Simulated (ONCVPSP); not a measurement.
## zinc ONCV: all-electron and pseudo phase curves

Zn, optimised norm-conserving Vanderbilt (ONCV), made with ONCVPSP 4.0.1 (PBEsol, scalar-relativistic). Core [Ne], reference 3s2 3p6 3d10 4s1.5 4p0.5. Waves: 3s+4s: rc 0.95 bohr, ncon 4, nbas 7, qcut 13.4 1/bohr, 2 projectors; 3p+4p: rc 1.40 bohr, ncon 5, nbas 9, qcut 9.4 1/bohr, 2 projectors; 3d: rc 1.50 bohr, ncon 4, nbas 9, qcut 11.5 1/bohr, 2 projectors, debl 3.9 Ha; f scattering state at 0.2 Ha: rc 1.20 bohr, ncon 3, nbas 7, qcut 9.5 1/bohr, 2 projectors, debl 3.5 Ha. Local part: polynomial inside 0.80 bohr (lpopt 5, dvloc0 2 Ha). Core correction: polynomial model core, fcfact 0.55.

The phase is arctan(r·R′/R) of the radial function R(r), unwrapped; energies in Ha, scanned from -6 to 5 Ha. A pole is an energy at which the radial function vanishes at the test radius. The pseudo phase is shifted by a multiple of π to meet the all-electron one at the reference energy, and phase errors are pseudo minus all-electron; the curves can meet again beyond the range given. Levels narrower than the energy grid can be missing from the lists of poles.

| channel | radius (bohr) | reference energy (Ha) | poles, all-electron | poles, pseudo | unbroken range about the reference energy with phases within 0.05 rad | phase error 1 Ha above the reference energy (rad) |
| --- | --- | --- | --- | --- | --- | --- |
| s | 0.96 | -0.25 | -2.47 | -2.47 | the whole range | +0.000 |
| p | 1.42 | -0.06 | -2.83 | -2.83 | the whole range | +0.001 |
| d | 1.52 | -0.42 | -0.03 | -0.03 | the whole range | +0.001 |
| f | 1.22 | 0.20 | none | none | the whole range | -0.000 |

Phases in the d channel:

| E (Ha) | all-electron | pseudo |
| --- | --- | --- |
| -5.96 | 1.339 | 1.339 |
| -5.40 | 1.325 | 1.325 |
| -4.84 | 1.308 | 1.308 |
| -4.28 | 1.287 | 1.287 |
| -3.72 | 1.259 | 1.260 |
| -3.16 | 1.223 | 1.223 |
| -2.60 | 1.170 | 1.170 |
| -2.04 | 1.082 | 1.082 |
| -1.48 | 0.894 | 0.895 |
| -0.92 | 0.192 | 0.193 |
| -0.36 | -1.274 | -1.274 |
| 0.20 | -1.690 | -1.689 |
| 0.76 | -1.905 | -1.904 |
| 1.32 | -2.151 | -2.150 |
| 1.88 | -2.593 | -2.592 |
| 2.44 | -3.370 | -3.369 |
| 3.00 | -3.987 | -3.987 |
| 3.56 | -4.280 | -4.280 |
| 4.12 | -4.432 | -4.431 |
| 4.68 | -4.524 | -4.523 |

The ONCVPSP run behind this needed 6.4 s of wall time on one thread (processor not recorded).
